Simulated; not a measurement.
Species: trihydroxy(methoxy)silane, CH6O4Si, net charge 0, singlet state. 
Geometry from a B3LYP-D3(BJ)/def2-TZVP optimisation:
```
Si
O 1 1.6271
C 2 1.4221 1 124.75
H 3 1.0896 2 107.89 1 -173.66
H 3 1.0920 4 109.19 2 -120.75
H 3 1.0932 4 108.86 5 -118.90
O 1 1.6353 2 106.66 3 48.80
H 7 0.9601 1 117.40 2 -161.01
O 1 1.6356 2 106.72 3 172.53
H 9 0.9604 1 117.18 2 -36.89
O 1 1.6374 2 115.32 3 -69.07
H 11 0.9605 1 117.01 2 -81.73
```
Charge 0, spin multiplicity 1.

Wanted: atomisation energy (electronic, to ground-state atoms), in kJ/mol. Correlated levels leave the core frozen unless marked. UHF or UKS for open shells. Spin-orbit coupling is left out. No relativistic terms. The coupled-cluster limit lacks core correlation, which all-electron functionals hold. CBS marks a two-point X^-3 extrapolation of the correlation energy; Hartree-Fock from the larger set. The bracket is a focal-point correction in the basis named.

| level | program | atomisation energy (kJ/mol) |
|---|---|---|
| HF/STO-3G | unnamed code | 3328.8 |
| HF/aug-cc-pV(Q+d)Z | unnamed code | 3510.0 |
| HF/cc-pV(Q+d)Z | unnamed code | 3509.5 |
| revPBE/def2-TZVPD | unnamed code | 4766.0 |
| PBE0/STO-3G | unnamed code | 4829.3 |
| PBE0/def2-TZVP | unnamed code | 4847.0 |
| PBE0/def2-TZVPD | unnamed code | 4850.4 |
| HSE06-D3(BJ)/def2-TZVPD | unnamed code + dftd3 | 4871.1 |
| LC-wPBE-D3(BJ)/def2-TZVPD | unnamed code + dftd3 | 4913.3 |
| B2GP-PLYP-D3(BJ)/def2-TZVPD | unnamed code + dftd3 | 4865.6 |
| MP2/cc-pV(T+d)Z | unnamed code | 4941.6 |
| RI-MP2/CBS(aug-cc-pV(T+d)Z,aug-cc-pV(Q+d)Z)+[CCSD(T)-MP2]/aug-cc-pV(D+d)Z | unnamed code | 4962.0 |
| RI-MP2/CBS(aug-cc-pV(T+d)Z,aug-cc-pV(Q+d)Z)+[CCSD(T)-MP2]/aug-cc-pV(T+d)Z | unnamed code | 4967.0 |
| RI-MP2/CBS(cc-pV(T+d)Z,cc-pV(Q+d)Z)+[CCSD(T)-MP2]/cc-pV(Q+d)Z | unnamed code | 4963.4 |
| CCSD(T)/CBS(cc-pV(T+d)Z,cc-pV(Q+d)Z) | unnamed code | 4962.4 |
